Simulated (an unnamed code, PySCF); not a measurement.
Reaction R1 → P1, each structure at its B3LYP-D3(BJ)/def2-TZVP stationary point, reached from a drawn start; harmonic modes at that level show minima.
R1, FGeH7OSi (SMILES F.[SiH3][O][GeH3]) (charge 0, multiplicity 1):
```xyz
11

Si     1.62568    -0.10177    -0.16006
O      0.02598     0.04866     0.24376
Ge    -1.46900    -0.09659    -0.77058
H      1.98252     0.90209    -1.19003
H      2.41145     0.11710     1.06939
H      1.88285    -1.45496    -0.70654
H     -1.47183    -1.51457    -1.35967
H     -2.61887     0.15161     0.20424
H     -1.36744     0.97098    -1.86952
F     -0.64692     0.58561     2.70891
H     -0.35443     0.39184     1.82999
```
P1, FGeH7OSi (SMILES O[SiH3].[F][GeH3]) (charge 0, multiplicity 1):
```xyz
11

F     -0.2859    -0.7990    -1.7244
Ge    -1.8895    -0.2049    -1.2515
H     -2.8687    -1.0741    -2.0485
H     -1.9159     1.2693    -1.6607
H     -1.9745    -0.4274     0.2602
Si     1.6043     0.1872     1.4472
O      1.1803     0.8132    -0.0160
H      2.8255    -0.6521     1.3644
H      0.5162    -0.6488     2.0185
H      1.8532     1.3399     2.3373
H      0.9551     0.1967    -0.7264
```

| level | reaction energy (kJ/mol) | minus MP2/CBS(def2-TZVPPD, def2-QZVPPD) + ΔCCSD(T)/def2-TZVPPD |
|---|---|---|
| HF/def2-TZVPPD | -16.3 | -9.2 |
| BLYP-D4/def2-TZVPPD | -8.2 | -1.1 |
| revPBE-D4/def2-TZVPPD | -5.8 | 1.4 |
| r2SCAN/def2-TZVPPD | -9.8 | -2.7 |
| r2SCAN-D4/def2-TZVPPD | -9.4 | -2.3 |
| PBE0/def2-TZVPPD | -6.9 | 0.3 |
| PBE0-D4/def2-TZVPPD | -4.8 | 2.3 |
| CAM-B3LYP-D4/def2-TZVPPD | -8.1 | -1.0 |
| wB97X-V/def2-TZVPPD | -8.6 | -1.5 |
| wB97M-V/def2-TZVPPD | -8.2 | -1.0 |
| B2PLYP/def2-TZVPPD | -8.7 | -1.5 |
| MP2/def2-QZVPPD | -4.2 | 3.0 |
| CCSD(T)/def2-SVPD | -2.8 | 4.3 |
| MP2/CBS(def2-TZVPPD, def2-QZVPPD) + ΔCCSD(T)/def2-TZVPPD | -7.2 | 0.0 |

 The comparison column counts from a level with limits of its own.

P less R. No zero-point or thermal terms; no spin–orbit coupling. One arrangement of each flexible species, with no search for the lowest. No counterpoise correction.

Frozen-core correlation throughout. In cc and def2 sets filled d and f shells under p-block atoms count as core. CBS(a, b) extrapolates the correlation energy as X⁻³ and adds the Hartree–Fock energy of set b.

Codes used: unnamed code; PySCF for the D3/D4 terms. All values are computed, each at the level named.
